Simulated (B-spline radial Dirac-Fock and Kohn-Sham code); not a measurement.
## X-ray form factors of fermium in several charge states

These are calculated numbers from a B-spline atomic structure program; the model is relativistic Hartree-Fock (Dirac-Fock) wave functions, averaged over the configuration.

Configurations: Fm⁹²⁺ [He] 2s2 2p4; Fm⁹³⁺ [He] 2s2 2p3; Fm⁹⁴⁺ [He] 2s2 2p2; Fm⁹⁵⁺ [He] 2s2 2p1. The first column is f₀ of Fm⁹²⁺, the others are differences from it.

```csv
s (Å⁻¹),Fm⁹²⁺,Δ Fm⁹³⁺,Δ Fm⁹⁴⁺,Δ Fm⁹⁵⁺
0,8.000,-1.000,-2.000,-3.000
0.05,8.000,-1.000,-2.000,-3.000
0.1,7.999,-1.000,-2.000,-2.999
0.15,7.997,-1.000,-1.999,-2.999
0.2,7.995,-0.999,-1.998,-2.998
0.25,7.992,-0.999,-1.998,-2.996
0.3,7.989,-0.998,-1.996,-2.995
0.35,7.985,-0.998,-1.995,-2.993
0.4,7.981,-0.997,-1.994,-2.991
0.45,7.975,-0.996,-1.992,-2.988
0.5,7.970,-0.995,-1.990,-2.985
0.6,7.956,-0.993,-1.986,-2.979
0.7,7.941,-0.990,-1.981,-2.971
0.8,7.923,-0.987,-1.975,-2.962
0.9,7.902,-0.984,-1.968,-2.953
1,7.879,-0.980,-1.961,-2.942
1.1,7.854,-0.976,-1.953,-2.929
1.2,7.827,-0.972,-1.944,-2.916
1.4,7.766,-0.962,-1.924,-2.887
1.6,7.697,-0.950,-1.901,-2.853
```
